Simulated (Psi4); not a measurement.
Psi4 was given this input:
```
memory 2 GB

molecule mol {
0 1
  Te   -0.011706    0.011960    0.614308
  Cl    1.114639    1.323798   -0.944761
  Cl   -1.078834   -1.360381   -0.934299
}

set basis def2-svpd
set reference rks
set scf_type pk
set puream true
set d_convergence 1e-8
set dft_radial_points 99
set dft_spherical_points 590

energy('revpbe')
print_variables()
```

What dipole moment does REVPBE/def2-SVPD in Psi4 give?

1.94 D

What is the computed total energy (REVPBE/def2-SVPD)?

-1188.0461 Eh

What nuclear repulsion energy does REVPBE/def2-SVPD give?

229.5910 Eh

What is the computed number of basis functions (REVPBE/def2-SVPD)?

89
